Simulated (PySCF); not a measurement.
Compounds:
1. SMILES O=C(/C=C\C(Cl)Cl)CC[SiH3], C6H10Cl2OSi
2. `C=C[Si](N)(N)O[SiH3]`, C2H10N2OSi2
3. `CC(=O)[SiH2]NC=O`, C3H7NO2Si
4. SMILES N[SiH](N)C1=CC1, C3H8N2Si
5. `[SiH2]1C[C@@H](C=O)[Si@@H]1[SiH3]`, C3H10OSi3
6. SMILES C/C(C=O)=N\[SiH2]O, C3H7NO2Si
7. `C#C[C@@H]1C[C@H](F)CC=N1`, C7H8FN

[PySCF 2.14.0 with density-fitted response routines: PBE0/pcSseg-1 with gauge-including orbitals; structure optimised with GFN2-xTB; one computed conformer; in vacuum; no relativistic terms; rapidly exchanging positions averaged]

Referencing at the same level of theory: 1H (σ = 31.72 ppm) and 13C (σ = 186.93 ppm) vs TMS. Acid and N–H amide carbonyl carbons lie up to 10 ppm further downfield in solution (hydrogen bonding). Shifts are as computed. Against solution values, carbons near 30 ppm lie about +3 ppm off and those near 130 ppm about +5 ppm; carbons on Cl a further +6 ppm. Of 1309 compounds with measured shifts, 239 miss one by over three times the rms of a fit or turn the order of signals round; such compounds aren't used in these exercises. Carbons bonded to Cl come out too deshielded. OH and NH positions are gas-phase values without hydrogen bonding to other molecules.

(1) Which show a 13C signal above 185 ppm?

(2) Which show a 13C signal between 60 and 100 ppm?

(3) Which give exactly 7 13C signals?

## Answers

(1) 1 (211.8: ketone carbonyl carbon); 3 (243.3: carbonyl carbon); 5 (205.7: aldehyde carbonyl carbon); 6 (198.6: aldehyde carbonyl carbon).

(2) 1 (78.5: allylic sp3 CH bonded to 2 Cl); 7 (89.2, 89.1, 77.0: alkyne carbon, sp3 CH bonded to F, terminal alkyne carbon).

(3) 7 (δ 163.3, 89.2, 89.1, 77.0, 54.5, 40.3, 40.2).

Run times: 7 timed runs behind this (PBE0/pcSseg-1 NMR shielding; inputs of 14 to 20 atoms) took 23 s to 1.9 min of wall time each (median 42 s), on one thread of Arm Neoverse N1 or Arm Neoverse V2. The hosts were shared with other jobs.
